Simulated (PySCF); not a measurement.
Ranking problems on computed properties.

All species are isolated and taken at one optimised geometry, non-relativistic unless stated. Electronic properties by PySCF.

Dipoles, sizes and rotational constants follow the conformer. The torsions of the flexible species, by atom-mapped SMILES:
- `[O:1]=[S:2]1(=[O:3])[CH2:4][CH:5]([S:6][SiH3:7])[CH2:8]1`: C4–C5–S6–Si7 56°
- `[CH3:1][C@@H:2]([F:3])[SiH2:4][CH2:5][SiH2:6][F:7]`: C1–C2–Si4–C5 -56°, C2–Si4–C5–Si6 -51°, Si4–C5–Si6–F7 -171°
- `[CH3:1][CH2:2][Si@H:3]([SiH3:4])[SiH2:5][CH3:6]`: C1–C2–Si3–Si4 179°, C2–Si3–Si5–C6 167°
- `[CH:1]#[C:2][CH2:3][n+:4]1[cH:5][cH:6][nH:7][cH:8]1`: C2–C3–N4–C5 89°
- `[CH3:1][C:2](=[O:3])[c:4]1[cH:5][c:6]([F:7])[o:8][n:9]1`: C1–C2–C4–C5 180°
- `[CH3:1][O:2][CH2:3][c+:4]1[cH:5][cH:6]1`: C1–O2–C3–C4 -177°, O2–C3–C4–C5 0°
- `[CH3:1][CH2:2][SiH2:3][Si@H:4]([CH3:5])[SiH3:6]`: C1–C2–Si3–Si4 -55°, C2–Si3–Si4–C5 -156°
- `[CH:1]#[C:2][C:3]#[C:4][C@@H:5]([C:6]#[N:7])[N:8]=[CH2:9]`: C4–C5–N8–C9 -107°

The conformers of `N#CC1C(=O)CCC1=O` aren't listed.

(1) Rank by electronic spatial extent ⟨r²⟩ about the centre of nuclear charge, highest first (PBE0/def2-SVPD at GFN2-xTB geometries).
A. `O=S1(=O)CC(S[SiH3])C1`
B. `CC(=O)C1=NOC(F)=C1`
C. `C([SiH2]F)[SiH2][C@@H](C)F`
D. `C#CC[n+]1cc[nH]c1`
E. `CC[Si@H]([SiH3])[SiH2]C`

(2) Rank by static isotropic polarisability, highest first (PBE0/def2-SVPD at GFN2-xTB geometries).
A. `C[C@@H](F)[SiH2]C[SiH2]F`
B. `CC(=O)c1cc(F)on1`
C. `N#CC1C(=O)CCC1=O`
D. `C1C(S[SiH3])CS1(=O)=O`
E. `COC[c+]1cc1`

(3) By how much do the two ends of that ranking differ?

(4) Rank by smallest rotational constant, lowest first (GFN2-xTB).
A. `N#C[C@@H]1COC(F)=CO1`
B. `CC[SiH2][Si@H](C)[SiH3]`
C. `COC[C+]1C=C1`
D. `C#CC#C[C@@H](C#N)N=C`
E. `CC(=O)c1cc(F)on1`

(5) Give the two extremes of that set in cm⁻¹.

(6) Rank by HOMO energy, highest first (PBE0/def2-SVPD at GFN2-xTB geometries).
A. `O=S1(=O)CC(S[SiH3])C1`
B. `N#CC1C(=O)CCC1=O`
C. `C[C@@H](F)[SiH2]C[SiH2]F`
D. `CC[Si@H]([SiH3])[SiH2]C`

(7) By how much do the two ends of that ranking differ?

(8) Rank by lowest triplet excitation (Tamm–Dancoff), lowest first (TDA PBE0/def2-SVPD at GFN2-xTB geometries).
A. `N#CC1C(=O)CCC1=O`
B. `CC[Si@H]([SiH3])[SiH2]C`
C. `C[C@@H](F)[SiH2]C[SiH2]F`
D. `COC[c+]1cc1`

(9) Rank by lowest singlet excitation, lowest first (TDDFT PBE0/def2-SVPD at GFN2-xTB geometries).
A. `O=S1(=O)CC(S[SiH3])C1`
B. `C[C@@H](F)[SiH2]C[SiH2]F`
C. `C#CC[n+]1cc[nH]c1`
D. `N#CC1C(=O)CCC1=O`
E. `COC[C+]1C=C1`
F. `CC[Si@H]([SiH3])[SiH2]C`

(10) Give the two extremes of that set as wavelengths.

## Answers

(1) E (1607 bohr²), A (1478 bohr²), C (1436 bohr²), B (1243 bohr²), D (944 bohr²).

(2) D (104.1 au), A (88.1 au), C (73.4 au), B (69.2 au), E (54.7 au).

(3) By 49.4 au, between `O=S1(=O)CC(S[SiH3])C1` and `COC[c+]1cc1`.

(4) D (0.716 GHz), B (0.783 GHz), E (0.840 GHz), A (1.294 GHz), C (1.662 GHz).

(5) `C#CC#C[C@@H](C#N)N=C`: 0.0239 cm⁻¹; `COC[c+]1cc1`: 0.0555 cm⁻¹.

(6) A (-7.20 eV), D (-7.86 eV), B (-8.00 eV), C (-8.37 eV).

(7) By 1.17 eV, between `O=S1(=O)CC(S[SiH3])C1` and `C[C@@H](F)[SiH2]C[SiH2]F`.

(8) A (3.42 eV), D (3.77 eV), B (5.46 eV), C (6.90 eV).

(9) D (3.88 eV), E (3.98 eV), C (5.43 eV), A (5.64 eV), F (6.41 eV), B (7.28 eV).

(10) `N#CC1C(=O)CCC1=O`: 320 nm; `C[C@@H](F)[SiH2]C[SiH2]F`: 170 nm.

Timing: 10 timed runs behind this (inputs of 13 to 20 atoms) took 19 s to 2.2 min of wall time each (median 71 s), on one thread of various Arm Neoverse and Intel Xeon processors (where recorded). Some hosts were shared, so the times are rough.
